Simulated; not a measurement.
`C[SiH](C)CCl` + `O[SiH](O)S[SiH2]Cl` → `C[SiH](C)S[SiH2]Cl` + `O[SiH](O)CCl`  (redistribution)

Gas-phase electronic energies from the program, PBE0-D4/def2-TZVP geometries. CCSD(T)/CBS is the MP2 limit (def2-TZVPP, def2-QZVPP) plus CCSD(T) − MP2 in def2-TZVPP, frozen cores. Functionals use def2-TZVPP. Each species was taken in one conformer, which may not be the lowest.

```
             level  ΔE (eV)
           ωB97M-V    -0.03
    MP2/def2-TZVPP    -0.04
CCSD(T)/def2-TZVPP    -0.03
    MP2/def2-QZVPP    -0.05
```

(1) What does CCSD(T)/CBS give? (Estimate.)

Largest T1 diagnostic among the species: 0.011.

Results:

(1) The program gave: -0.04 eV. The listed levels differ from it by 0.01, 0.00, 0.01, -0.01 eV.

The D4 term adds −0.05 eV with B3LYP and −0.03 eV with PBE0; it sums over pairs of atoms, weighted by their polarisabilities, and B3LYP, whose exchange is more repulsive, gets the larger term.

B3LYP here is the variant with VWN-RPA as its local correlation; programs differ in this.

CCSD(T)/CBS has its own doubt, a few kJ/mol and more with outer-core shells, so smaller differences from it don't rank the levels.

Wall-clock time of a run on species here: PBE0-D4/def2-TZVP vibrational analysis, 99 s. It ran on one NVIDIA H100 GPU, with 2 threads (processor not recorded). Shared GPU; development build.
